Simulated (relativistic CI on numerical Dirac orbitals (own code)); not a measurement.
## Db²⁰⁺: sensitivity of the levels to the model

Base calculation: Dirac-Coulomb-Breit CI, KLI orbitals optimised for each configuration, model QED (radiative potential, 1s self-energy scaled to tabulated hydrogen-like ionisation energies), unscaled Slater integrals.

CI space (outside the closed core [Xe] 4f14 5d10): 5f5 6s2, 5f7, 5f6 6s, 5f4 6s2 6p, 5f5 6s 6p, 5f4 6s2 5g, 5f4 6s2 7s, 5f4 6s2 8s. Double excitations out of closed p, d and f shells are left out; levels of such configurations are missing from the list, as are those of other unlisted configurations, and high levels can miss mixing partners.

Variants: (1) P86 correlation estimate. Shifts of the energy above 5f5 6s2 4G°_5/2, in cm⁻¹, for the lowest level and the first level of each name with at least 55 % of one term (blank where a level changes its place among those of its configuration and J or its character, or is not in the variant):

```csv
Level,Base,Δ(1)
5f5 6s2 4G°_5/2,0.0,0.0
5f5 6s2 6H°_7/2,21888.6,-20.8
5f5 6s2 6F°_1/2,33521.0,-2.3
5f5 6s2 6H°_9/2,35630.3,-19.9
5f5 6s2 2P°_1/2,70307.9,+17.2
5f5 6s2 4M°_17/2,73147.9,-20.0
5f5 6s2 4P°_1/2,107910.4,+141.2
```

At this charge transitions that keep the count of f electrons are usually good to a few per cent. Terms inside the open d or f shell come out 10 to 20 % too wide with unscaled integrals. Levels that differ in their count of f electrons can be misplaced by several ten thousand cm⁻¹, since the correlation energy of f electrons is missing or only estimated; rates across such gaps can be off by orders of magnitude.

Ionisation energy from one configuration of each of the two ions, the ground ones as tabulated or assumed: base 447.805 eV; P86 correlation estimate 449.768 eV.

LS names give the leading component of a level, which can be under half, so a name can repeat, a term be missing and a line seem to break the LS rules.

Time and hardware: two timed runs behind this needed 15 s of wall time each, on one thread of Intel Xeon Platinum 8375C (Ice Lake). The hosts were shared with other jobs, which can slow a run.
